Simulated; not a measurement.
Input:

Input:
```yaml
crystal:
  periodic: [false, false, false]
  atoms:
    - {symbol: Hf, position_ang: [0.00062220, -0.00152625, -0.16617974]}
    - {symbol: F, position_ang: [1.69377076, -0.00684155, 0.67118886]}
    - {symbol: F, position_ang: [-1.69874835, 0.01905151, 0.65824903]}
basis:
  gaussian:
    orbitals: def2-TZVPD
hamiltonian:
  xc: {name: CAM-B3LYP}
total_charge: 1
magnetization: {spin_polarized: true, initial_magnetization: 1}
```

Task: Which total energy does the run end on?

Result: -247.52123 Eh (CAM-B3LYP/def2-TZVPD). The basis has 123 functions.

This state (charge 1, doublet) is run at the relaxed geometry of the species with charge 0 and multiplicity 1.
